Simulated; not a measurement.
The numbers below are computed, except where a source is named.
All-electron atom: Eu I in [Xe] 4f7 6s2.

Level of theory: scalar-relativistic Kohn-Sham, PBE, spin-polarised, spherical densities, point nucleus; open shells are filled with parallel spins first (spin-orbit coupling, left out, can overturn this in heavy ions) (a radial shooting solver on a logarithmic mesh with Libxc functionals).

Energy parts (Ry):
part                       energy
total                 -21688.7411
kinetic                23237.7716
electron-nucleus      -52871.1595
Hartree                 8429.4051
exchange-correlation    -484.7582

Orbitals (lengths in bohr, moments of r in powers of bohr; <r^-3> diverges for s and p1/2; r(90%) holds 90 % of the orbital's charge):
[
 {"orbital": "1s up", "occ.": "1", "eigenvalue (Ry)": "-3555.146", "<r^-3>": "-", "r(90%)": "0.0403"},
 {"orbital": "1s down", "occ.": "1", "eigenvalue (Ry)": "-3555.146", "<r^-3>": "-", "r(90%)": "0.0403"},
 {"orbital": "2s up", "occ.": "1", "eigenvalue (Ry)": "-583.7148", "<r^-3>": "-", "r(90%)": "0.147"},
 {"orbital": "2s down", "occ.": "1", "eigenvalue (Ry)": "-583.7121", "<r^-3>": "-", "r(90%)": "0.147"},
 {"orbital": "2p up", "occ.": "3", "eigenvalue (Ry)": "-520.0231", "<r^-3>": "10780", "r(90%)": "0.137"},
 {"orbital": "2p down", "occ.": "3", "eigenvalue (Ry)": "-520.0213", "<r^-3>": "10780", "r(90%)": "0.137"},
 {"orbital": "3s up", "occ.": "1", "eigenvalue (Ry)": "-128.4443", "<r^-3>": "-", "r(90%)": "0.366"},
 {"orbital": "3s down", "occ.": "1", "eigenvalue (Ry)": "-128.2770", "<r^-3>": "-", "r(90%)": "0.366"},
 {"orbital": "3p up", "occ.": "3", "eigenvalue (Ry)": "-108.6260", "<r^-3>": "2244", "r(90%)": "0.371"},
 {"orbital": "3p down", "occ.": "3", "eigenvalue (Ry)": "-108.4595", "<r^-3>": "2249", "r(90%)": "0.371"},
 {"orbital": "3d up", "occ.": "5", "eigenvalue (Ry)": "-82.12782", "<r^-3>": "303.6", "r(90%)": "0.352"},
 {"orbital": "3d down", "occ.": "5", "eigenvalue (Ry)": "-82.00009", "<r^-3>": "304.4", "r(90%)": "0.352"},
 {"orbital": "4s up", "occ.": "1", "eigenvalue (Ry)": "-25.60549", "<r^-3>": "-", "r(90%)": "0.813"},
 {"orbital": "4s down", "occ.": "1", "eigenvalue (Ry)": "-25.19659", "<r^-3>": "-", "r(90%)": "0.813"},
 {"orbital": "4p up", "occ.": "3", "eigenvalue (Ry)": "-19.09000", "<r^-3>": "496.5", "r(90%)": "0.872"},
 {"orbital": "4p down", "occ.": "3", "eigenvalue (Ry)": "-18.68187", "<r^-3>": "496.0", "r(90%)": "0.872"},
 {"orbital": "4d up", "occ.": "5", "eigenvalue (Ry)": "-10.01704", "<r^-3>": "55.84", "r(90%)": "0.984"},
 {"orbital": "4d down", "occ.": "5", "eigenvalue (Ry)": "-9.61027", "<r^-3>": "55.71", "r(90%)": "0.986"},
 {"orbital": "4f up", "occ.": "7", "eigenvalue (Ry)": "-0.30127", "<r^-3>": "6.901", "r(90%)": "1.66"},
 {"orbital": "5s up", "occ.": "1", "eigenvalue (Ry)": "-3.35860", "<r^-3>": "-", "r(90%)": "1.98"},
 {"orbital": "5s down", "occ.": "1", "eigenvalue (Ry)": "-3.12712", "<r^-3>": "-", "r(90%)": "2.02"},
 {"orbital": "5p up", "occ.": "3", "eigenvalue (Ry)": "-1.80453", "<r^-3>": "65.91", "r(90%)": "2.38"},
 {"orbital": "5p down", "occ.": "3", "eigenvalue (Ry)": "-1.63346", "<r^-3>": "60.64", "r(90%)": "2.45"},
 {"orbital": "6s up", "occ.": "1", "eigenvalue (Ry)": "-0.27362", "<r^-3>": "-", "r(90%)": "6.24"},
 {"orbital": "6s down", "occ.": "1", "eigenvalue (Ry)": "-0.25421", "<r^-3>": "-", "r(90%)": "6.48"}
]

The highest occupied level is 6s down at -3.459 eV. The density falls to 0.001 e/bohr^3 at r = 5.26 bohr. Spin moment in Bohr magnetons: 7. For comparison, the ionisation energy in NIST's Atomic Spectra Database is 5.670 eV (measured). In exact Kohn-Sham theory the highest level is minus the ionisation energy, but local and semilocal functionals leave it too shallow, through self-interaction and a potential that decays too fast; potentials with the right tail come closer.

Cost: the calculation behind this needed 0.3 s of wall time on one thread (processor not recorded).
